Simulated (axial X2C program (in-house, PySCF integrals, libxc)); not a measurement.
# What spin–orbit coupling does to MgAt

All values were computed with an in-house relativistic program for diatomic molecules. Spin-free means the one-electron spin-free X2C Hamiltonian; two-component (2c) means X2C with spin–orbit coupling and atomic mean-field two-electron Coulomb and Gaunt terms, so the difference of the two also holds small scalar two-electron terms. Basis: At dyall-v3z [12s14p10d5f], Mg dyall-v3z [9s8p5d3f] (cores contracted in-house); Gaussian nuclei, density fitting, unrestricted open shells. Masses: At 209.987 u, Mg 23.985 u.

Spin-free state: M_S = 1/2, Λ = 0 (beyond evenly filled blocks: σα); fragments At + Mg.

```json
{"level": "PBE0", "Re (Å)": "2.673", "ωe (cm⁻¹)": "283.9", "De (eV)": "2.067", "μ (D)": "3.06"}
{"level": "BP86", "Re (Å)": "2.698", "ωe (cm⁻¹)": "270.4", "De (eV)": "2.007", "μ (D)": "3.08"}
{"level": "r2SCAN0", "Re (Å)": "2.665", "ωe (cm⁻¹)": "289.0", "De (eV)": "2.192", "μ (D)": "3.21"}
```

Dipoles are positive if Mg is the positive end.

Two-component determinant lowest at the distance of the search:

Ω = 1/2 (⟨Sz⟩ = 0.47, ⟨Lz⟩ = 0.03 at PBE0); fragments At + Mg.

| level | Re (Å) | ωe (cm⁻¹) | De (eV) | μ (D) |
| --- | --- | --- | --- | --- |
| PBE0 | 2.709 | 261.1 | 1.348 | 2.70 |
| BP86 | 2.742 | 244.0 | 1.294 | 2.69 |
| r2SCAN0 | 2.695 | 270.0 | 1.562 | 2.89 |

Q: From the two tables, how do the constants change at the PBE0 level (2c against spin-free)?

A: At the PBE0 level Re rises by 0.036 Å and ωe drops by 22.8 cm⁻¹; De changes by -0.719 eV.

One determinant describes the state; a PBE0 search over occupations chose it and may have missed a lower one. De is counted from the lowest determinant-based energies of the atoms at the same level, without counterpoise correction. Density functionals use the spin component along the axis (collinear). The functionals have no current-density term, which raises determinants with orbital currents, atoms included.

Timing: 6 timed runs behind this (inputs of 2 atoms) took 5 to 23 s of wall time each (median 13 s), on one thread (processor not recorded).
